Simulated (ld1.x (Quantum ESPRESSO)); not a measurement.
PW91 ultrasoft dataset for erbium (Er), scalar-relativistic all-electron reference.

ld1.x (Quantum ESPRESSO) 7.5 was run on this input:

```
&input
   title='Er', zed=68., rel=1, dft='PW91', iswitch=3,
   config='[Xe] 4f12 5d0 6s2 6p0',
   nld=4, rlderiv=2.95, eminld=-6.0, emaxld=5.0, deld=0.02
 /
 &inputp
   pseudotype=3, tm=.true., lloc=-1, rcloc=1.95,
   nlcc=.true., new_core_ps=.true., rcore=1.00,
   which_augfun='PSQ', rmatch_augfun_nc=.true.,
   file_pseudopw='Er.UPF', file_wfcaegen='ae.wfc', file_wfcncgen='nc.wfc', file_beta='beta', file_chi='chi', file_wfcusgen='us.wfc'
 /
8
5S  1  0   2.00   0.00  1.85  2.40  0.0
6S  2  0   2.00   0.00  1.85  2.40  0.0
5P  2  1   6.00   0.00  2.00  2.45  0.0
6P  3  1   0.00   0.00  2.00  2.45  0.0
5D  3  2   0.00   0.00  2.25  2.70  0.0
5D  3  2   0.00   1.70  2.25  2.70  0.0
4F  4  3  12.00   0.00  1.20  1.50  0.0
4F  4  3   0.00   0.80  1.20  1.50  0.0
 &test
   configts(1)='4f12 5s2 5p6 5d0 6s2 6p0'
 /
```

Command:

```bash
ld1.x < Er.in > Er.out
```

Output (shortened: banner, matrices, multipoles, cross overlaps and the repeated all-electron block are left out):

```
Program LD1 v.7.5
     --------------------------- All-electron run ----------------------------

     Er
     scalar relativistic calculation

     atomic number is 68.00
     dft =PW91   lsd =0 sic =0 latt =0  beta=0.20 tr2=1.0E-14
     Exchange-correlation= PW91
                           (   1   4   2   2   0   0   0)
     mesh =1267 r(mesh) = 100.03222 a.u. xmin = -7.00 dx = 0.01250
     1 Ry =  13.60569312 eV, c = 137.03599908

     n l     nl                  e(Ry)          e(Ha)          e(eV)
     1 0     1S 1( 2.00)     -4217.5243     -2108.7622    -57382.3420
     2 0     2S 1( 2.00)      -708.5286      -354.2643     -9640.0227
     2 1     2P 1( 6.00)      -626.6425      -313.3212     -8525.9054
     3 0     3S 1( 2.00)      -158.7503       -79.3752     -2159.9081
     3 1     3P 1( 6.00)      -133.8460       -66.9230     -1821.0681
     4 0     4S 1( 2.00)       -31.3104       -15.6552      -425.9994
     4 1     4P 1( 6.00)       -23.1211       -11.5605      -314.5780
     3 2     3D 1(10.00)      -102.6843       -51.3422     -1397.0916
     5 0     5S 1( 2.00)        -3.8160        -1.9080       -51.9193
     5 1     5P 1( 6.00)        -1.9429        -0.9714       -26.4342
     4 2     4D 1(10.00)       -12.1560        -6.0780      -165.3911
     4 3     4F 1(12.00)        -0.2348        -0.1174        -3.1946
     5 2     5D 1( 0.00)        -0.0705        -0.0353        -0.9597
     6 0     6S 1( 2.00)        -0.2844        -0.1422        -3.8696
     6 1     6P 1( 0.00)        -0.0858        -0.0429        -1.1672

     final scf error:  6.2E-15 reached in  34 iterations

     Etot =  -26175.616425 Ry,  -13087.808213 Ha, -356137.404388 eV

     Ekin =   28382.493622 Ry,   14191.246811 Ha,  386163.498282 eV
     Encl =  -64241.666973 Ry,  -32120.833487 Ha, -874052.406548 eV
     Eh   =   10241.706224 Ry,    5120.853112 Ha,  139345.511940 eV
     Exc  =    -558.149298 Ry,    -279.074649 Ha,   -7594.008062 eV

     normalization and overlap integrals

     s(1S/1S) =  1.000000  <r> =   0.0204  <r2> =    0.0006  r(max) =   0.0128
     s(2S/2S) =  1.000000  <r> =   0.0865  <r2> =    0.0088  r(max) =   0.0728
     s(2P/2P) =  1.000000  <r> =   0.0767  <r2> =    0.0072  r(max) =   0.0596
     s(3S/3S) =  1.000000  <r> =   0.2253  <r2> =    0.0580  r(max) =   0.2081
     s(3P/3P) =  1.000000  <r> =   0.2245  <r2> =    0.0584  r(max) =   0.2030
     s(4S/4S) =  1.000000  <r> =   0.5081  <r2> =    0.2915  r(max) =   0.4750
     s(4P/4P) =  1.000000  <r> =   0.5390  <r2> =    0.3306  r(max) =   0.4931
     s(3D/3D) =  1.000000  <r> =   0.2038  <r2> =    0.0487  r(max) =   0.1662
     s(5S/5S) =  1.000000  <r> =   1.2529  <r2> =    1.7701  r(max) =   1.1113
     s(5P/5P) =  1.000000  <r> =   1.4971  <r2> =    2.5608  r(max) =   1.2751
     s(4D/4D) =  1.000000  <r> =   0.5837  <r2> =    0.3957  r(max) =   0.5120
     s(4F/4F) =  1.000000  <r> =   0.8324  <r2> =    0.9765  r(max) =   0.5120
     s(5D/5D) =  1.000000  <r> =   3.6792  <r2> =   17.8896  r(max) =   2.1022
     s(6S/6S) =  1.000000  <r> =   4.0097  <r2> =   18.3919  r(max) =   3.3804
     s(6P/6P) =  1.000000  <r> =   5.9366  <r2> =   40.8037  r(max) =   4.7374

     ------------------------ End of All-electron run ------------------------

     --------------------- Generating US pseudopotential ---------------------

      Generating local potential from pseudized AE potential:
      Matching radius rcloc =   1.9500

      Local pseudo, rcloc= 1.926 Estimated cut-off energy=     6.75 Ry

      Computing core charge for nlcc:

       r > 1.01 : true rho core
      Core charge pseudized with two Bessel functions
      Integrated core pseudo-charge :  14.51
      Wfc-us  5S rcutus= 2.412  Estimated cut-off energy=     9.87 Ry
      Wfc-us  6S rcutus= 2.412  Estimated cut-off energy=    20.13 Ry
      Wfc-us  5P rcutus= 2.473  Estimated cut-off energy=    14.00 Ry
      Wfc-us  6P rcutus= 2.473  Estimated cut-off energy=    26.05 Ry
      Wfc-us  5D rcutus= 2.733  Estimated cut-off energy=    15.03 Ry
      Wfc-us  5D rcutus= 2.733  Estimated cut-off energy=    27.46 Ry
      Wfc-us  4F rcutus= 1.500  Estimated cut-off energy=    70.98 Ry
      Wfc-us  4F rcutus= 1.500  Estimated cut-off energy=   114.36 Ry

     Q pseudized with Bessel functions
     Expected ecutrho=     394.7068 due to l1=  3   l2=  3

     ------------------- End of pseudopotential generation -------------------

     Computing logarithmic derivative in   2.96466
     Computing logarithmic derivative in   2.96466
     Computing the partial wave expansion
     R is outside the sphere for l=    0 j= 0.00
     R is outside the sphere for l=    0 j= 0.00
     R is outside the sphere for l=    1 j= 0.00
     R is outside the sphere for l=    1 j= 0.00
     R is outside the sphere for l=    2 j= 0.00
     R is outside the sphere for l=    2 j= 0.00
     R is outside the sphere for l=    3 j= 0.00
     R is outside the sphere for l=    3 j= 0.00

     ---------------------- Testing the pseudopotential ----------------------

     Er
     scalar relativistic calculation

     atomic number is 68.00   valence charge is 22.00
     dft =PW91   lsd =0 sic =0 latt =0  beta=0.20 tr2=1.0E-14
     mesh =1267 r(mesh) = 100.03222 xmin = -7.00 dx = 0.01250

     n l     nl             e AE (Ry)        e PS (Ry)    De AE-PS (Ry)
     4 3     4F   1(12.00)       -0.23480       -0.23477       -0.00003
     1 0     5S   1( 2.00)       -3.81600       -3.81598       -0.00003
     2 1     5P   1( 6.00)       -1.94288       -1.94286       -0.00002
     3 2     5D   1( 0.00)       -0.07053       -0.07053       -0.00001
     2 0     6S   1( 2.00)       -0.28441       -0.28440       -0.00000
     3 1     6P   1( 0.00)       -0.08579       -0.08578       -0.00000

     eps = 7.4E-15  iter = 15

     Etot =  -26175.616425 Ry,  -13087.808213 Ha, -356137.404388 eV
     Etotps =  -430.102884 Ry,    -215.051442 Ha,   -5851.847853 eV

     Ekin =      62.572861 Ry,      31.286431 Ha,     851.347151 eV
     Encl =    -839.427378 Ry,    -419.713689 Ha,  -11420.991308 eV
     Ehrt =     371.736203 Ry,     185.868102 Ha,    5057.728706 eV
     Ecxc =     -93.625976 Ry,     -46.812988 Ha,   -1273.846295 eV
     (Ecc =     -42.129034 Ry,     -21.064517 Ha,    -573.194707 eV)
     Epseu=      68.641405 Ry,      34.320703 Ha,     933.913893 eV

     ---------------------- End of pseudopotential test ----------------------
```

The ghost test of this file was not conclusive. Its overlap operator is not positive definite in a basis up to 400 Ry (lowest eigenvalue p -0.33, d -0.81), so the file is unfit for use: the generalised eigenproblem breaks down once the basis is large enough, and its test numbers describe a broken file.

Generation and configuration tests took about 1.7 s on one core of a shared server CPU.

Transferability test of the new file with ld1.x, input:

```
&input
   title='Er', zed=68., rel=1, dft='PW91', iswitch=2,
   config='[Xe] 4f12 5d0 6s2 6p0'
 /
 &test
   file_pseudo='Er.UPF', nconf=8,
   configts(1)='4f12 5s2 5p6 5d0 6s2 6p0',
   configts(2)='4f12 5s2 5p6 5d0 6s1 6p0',
   configts(3)='4f12 5s2 5p6 5d0 6s0 6p0',
   configts(4)='4f11 5s2 5p6 5d0 6s0 6p0',
   configts(5)='4f11 5s2 5p6 5d1 6s1 6p0',
   configts(6)='4f12 5s2 5p5 5d0 6s2 6p0',
   configts(7)='4f12 5s2 5p6 5d0 6s0 6p1',
   configts(8)='4f12 5s2 5p6 5d1 6s1 6p0'
 /
```

```bash
ld1.x < Er.test.in > Er.test.out
```

Pseudopotential blocks of its output, shortened (energy terms left out):

```
     ---------------------- Testing the pseudopotential ----------------------

     n l     nl             e AE (Ry)        e PS (Ry)    De AE-PS (Ry)
     4 3     4F   1(12.00)       -0.23480       -0.23477       -0.00003
     1 0     5S   1( 2.00)       -3.81600       -3.81598       -0.00003
     2 1     5P   1( 6.00)       -1.94288       -1.94286       -0.00002
     3 2     5D   1( 0.00)       -0.07053       -0.07053       -0.00001
     2 0     6S   1( 2.00)       -0.28441       -0.28440       -0.00000
     3 1     6P   1( 0.00)       -0.08579       -0.08578       -0.00000

     eps = 3.9E-15  iter = 14

     Etot =  -26175.616425 Ry,  -13087.808213 Ha, -356137.404389 eV
     Etotps =  -430.102882 Ry,    -215.051441 Ha,   -5851.847821 eV

     ---------------------- End of pseudopotential test ----------------------

          ---------------------- Testing the pseudopotential ----------------------

     n l     nl             e AE (Ry)        e PS (Ry)    De AE-PS (Ry)
     4 3     4F   1(12.00)       -0.71971       -0.72140        0.00169
     1 0     5S   1( 2.00)       -4.30637       -4.30587       -0.00050
     2 1     5P   1( 6.00)       -2.43216       -2.43171       -0.00046
     3 2     5D   1( 0.00)       -0.49345       -0.49270       -0.00075
     2 0     6S   1( 1.00)       -0.66739       -0.66723       -0.00016
     3 1     6P   1( 0.00)       -0.40444       -0.40462        0.00017

     eps = 6.5E-15  iter = 20

     Etot =  -26175.144636 Ry,  -13087.572318 Ha, -356130.985373 eV
     Etotps =  -429.630964 Ry,    -214.815482 Ha,   -5845.427049 eV
     dEtot_ae =       0.471789 Ry
     dEtot_ps =       0.471918 Ry,   Delta E=      -0.000129 Ry

     ---------------------- End of pseudopotential test ----------------------

          ---------------------- Testing the pseudopotential ----------------------

     n l     nl             e AE (Ry)        e PS (Ry)    De AE-PS (Ry)
     4 3     4F   1(12.00)       -1.28876       -1.29209        0.00333
     1 0     5S   1( 2.00)       -4.88177       -4.88015       -0.00162
     2 1     5P   1( 6.00)       -3.00294       -3.00158       -0.00137
     3 2     5D   1( 0.00)       -0.99998       -0.99803       -0.00195
     2 0     6S   1( 0.00)       -1.11013       -1.10972       -0.00041
     3 1     6P   1( 0.00)       -0.77164       -0.77260        0.00096

     eps = 1.1E-15  iter = 13

     Etot =  -26174.263228 Ry,  -13087.131614 Ha, -356118.993199 eV
     Etotps =  -428.749442 Ry,    -214.374721 Ha,   -5833.433339 eV
     dEtot_ae =       1.353197 Ry
     dEtot_ps =       1.353439 Ry,   Delta E=      -0.000242 Ry

     ---------------------- End of pseudopotential test ----------------------
```

The test run then stopped with an error in chargeps: “negative rho”.
